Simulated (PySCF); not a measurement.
**MdOI: from structure and modes to constants**

Level of theory: PySCF, B3LYP, basis Md Stuttgart RSC 1997 with ECP60, O def2-SVP, I def2-SVP with ECP28 (scalar-relativistic core potentials, no spin–orbit coupling, density fitting).

The singlet minimum has Cs symmetry. Masses (u): Md 258.09843, O 15.99492, I 126.90447.

```xyz
3
charge 0 multiplicity 1, angstrom
Md   -0.8349    0.0000   -0.1494
O    -2.5970    0.0000   -0.5445
I     2.0253    0.0000    0.3726
```

Harmonic wavenumbers (cm⁻¹): 73.4 (a', ×1), 143.2 (a', ×1), 778.4 (a', ×1).

Problem. What is the harmonic zero-point energy?

Solution. Half the sum of all 3 wavenumbers, 995/2 = 497 cm⁻¹, which is 6.0 kJ/mol (1 cm⁻¹ = 0.0119627 kJ/mol).

Problem. Find the vibrational entropy and heat capacity at 298.15 K.

Solution. With u = 1.43878 ω/T, each mode gives S = R[u/(eᵘ−1) − ln(1−e⁻ᵘ)] and C = R u² eᵘ/(eᵘ−1)².
```csv
ω (cm⁻¹),u,S (J/(mol K)),C (J/(mol K))
73.4,0.354,16.98,8.23
143.2,0.691,11.55,7.99
778.4,3.756,0.94,2.87
```
The sums over all modes are S = 29.5 and C = 19.1 J/(mol K); the softest mode gives 58 % of the entropy.

Stability towards spin polarisation was not tested. Other isomers or separated fragments may lie lower. With an element this heavy the missing spin–orbit coupling can shift these numbers.

The PySCF run behind this (3 atoms in its input) took 2 min on 4 threads (processor not recorded).
